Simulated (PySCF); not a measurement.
PySCF was given this input:
```python
from pyscf import gto, scf, dft

mol = gto.M(
    atom='''
C     0.00305246    0.00262455    0.66926011
C    -0.00305246   -0.00262455   -0.66926011
Cl    0.00298418    1.45814059    1.57060993
Cl    0.01139454   -1.44577756    1.58195950
Cl   -0.00298418   -1.45814059   -1.57060993
Cl   -0.01139454    1.44577756   -1.58195950
''',
    basis='def2-svp',
    verbose=4,
)

mf = dft.RKS(mol)
mf.xc = 'pbe0'
mf = mf.density_fit(auxbasis='def2-universal-jkfit')
mf.kernel()
```

### Question
What does this run give for the Mulliken (on the basis functions themselves) charges in atom order, dipole moment, nuclear repulsion energy, number of basis functions, HOMO-LUMO gap?

### Answer

```json
{
 "Mulliken (on the basis functions themselves) charges in atom order": "C1 0.03, C2 0.03, Cl3 -0.02, Cl4 -0.02, Cl5 -0.02, Cl6 -0.02",
 "dipole_moment": "0.00 D",
 "nuclear_repulsion_energy": "494.7880 Eh",
 "number_of_basis_functions": "100",
 "HOMO-LUMO gap": "6.38 eV"
}
```
